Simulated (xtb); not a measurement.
The xtb input:
```
$ xtb mol.xyz --gfn 2 --chrg 1 --uhf 1 --json

# file mol.xyz
2

N     -0.00000000    -0.00000000    -0.53416778
N      0.00000000     0.00000000     0.53416778
```

Estimate the total energy that GFN2-xTB returns for this input.

-5.103526 Ha
